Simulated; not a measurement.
Relaxation path of [stibine]+ (multiplicity 4). Method: r2SCAN/def2-TZVP with def2 ECPs, unrestricted.

```xyz
4

Sb     0.0069    -0.0014     0.7254
H     -0.8577    -1.0570    -0.2533
H     -0.4761     1.2814    -0.2464
H      1.3269    -0.2230    -0.2257
```
Charge +1, spin multiplicity 4.

Energy above the end point at the optimiser's evaluations (trial steps that it rejected included):

```
evaluation  kcal/mol
----------  --------
1             119.99
3              65.14
4              58.92
6              39.41
7              35.78
9              31.66
10             31.14
12             30.76
14             30.55
15             30.46
17             29.81
18             29.16
20             25.55
22             19.85
23             12.05
25              5.88
26              3.85
28              0.11
29              0.04
31              0.00
```

Distances along the way (Å):

```tsv
evaluation	Sb1–H2	H2–H3
1	1.68	2.37
7	2.98	2.37
13	4.04	2.64
19	3.24	1.62
25	2.72	0.76
31	2.35	0.77
```

Outcome: it rearranges (lost Sb1–H2 and Sb1–H3; formed H2–H3); an H2 unit (H2–H3 0.77 Å) sits side-on at Sb1; minimum (C2v). Spin–orbit coupling is left out, which matters for heavy atoms. At this level the state lies 49.9 kcal/mol above the end found at multiplicity 2. <S²> = 3.76.
